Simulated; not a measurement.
Results of a calculation; reference values are marked as such.
No81+, 21 electrons, occupied as [Ar] 3d3.

Code: a radial shooting solver on a logarithmic mesh with Libxc functionals. Model: scalar-relativistic Kohn-Sham, PBE, spin-polarised, spherical densities, finite nucleus; open shells are filled with parallel spins first (spin-orbit coupling, left out, can overturn this in heavy ions); Fermi nuclear charge, rms radius 5.9 fm (estimated from 0.836 A^(1/3) + 0.57 fm).

Energy parts (hartree):
total: -28468.2260
kinetic: 36821.0983
electron-nucleus: -67747.3285
Hartree: 2760.3538
exchange-correlation: -302.3495

Orbitals (lengths in bohr, moments of r in powers of bohr; r(max) is where P^2 peaks):
| orbital | occ. | eigenvalue (hartree) | <1/r> | <r> | r(max) | <r^4> |
|---|---|---|---|---|---|---|
| 1s up | 1 | -5771.506 | 149.8 | 0.01161 | 0.006633 | 1.105e-07 |
| 1s down | 1 | -5771.497 | 149.8 | 0.01161 | 0.006633 | 1.104e-07 |
| 2s up | 1 | -1329.171 | 35.58 | 0.04846 | 0.04075 | 0.00001394 |
| 2s down | 1 | -1328.407 | 35.60 | 0.04843 | 0.04074 | 0.00001392 |
| 2p up | 3 | -1110.486 | 27.78 | 0.04657 | 0.03599 | 0.00001415 |
| 2p down | 3 | -1109.788 | 27.80 | 0.04654 | 0.03598 | 0.00001411 |
| 3s up | 1 | -510.0485 | 13.57 | 0.1210 | 0.1137 | 0.0004181 |
| 3s down | 1 | -508.9620 | 13.55 | 0.1211 | 0.1137 | 0.0004195 |
| 3p up | 3 | -448.4950 | 11.42 | 0.1255 | 0.1178 | 0.0005105 |
| 3p down | 3 | -447.4735 | 11.40 | 0.1257 | 0.1179 | 0.0005128 |
| 3d up | 3 | -409.7165 | 10.45 | 0.1132 | 0.09546 | 0.0003639 |
| 3d down | 0 | -408.4280 | 10.44 | 0.1133 | 0.09558 | 0.0003665 |
| 4s up | 0 | -263.3691 | 6.876 | 0.2320 | 0.2326 | 0.005089 |
| 4s down | 0 | -262.9632 | 6.866 | 0.2322 | 0.2329 | 0.005110 |
| 4p up | 0 | -239.2562 | 6.047 | 0.2432 | 0.2455 | 0.006307 |
| 4p down | 0 | -238.8776 | 6.039 | 0.2435 | 0.2458 | 0.006335 |

The highest occupied level is 3d up at -11149.0 eV. For comparison, the ionisation energy in NIST's Atomic Spectra Database is 11410 eV (theoretical). In exact Kohn-Sham theory the highest level is minus the ionisation energy, but local and semilocal functionals leave it too shallow, through self-interaction and a potential that decays too fast; potentials with the right tail come closer.

Time and hardware: the calculation behind this took 0.15 s of wall time on one thread (processor not recorded).
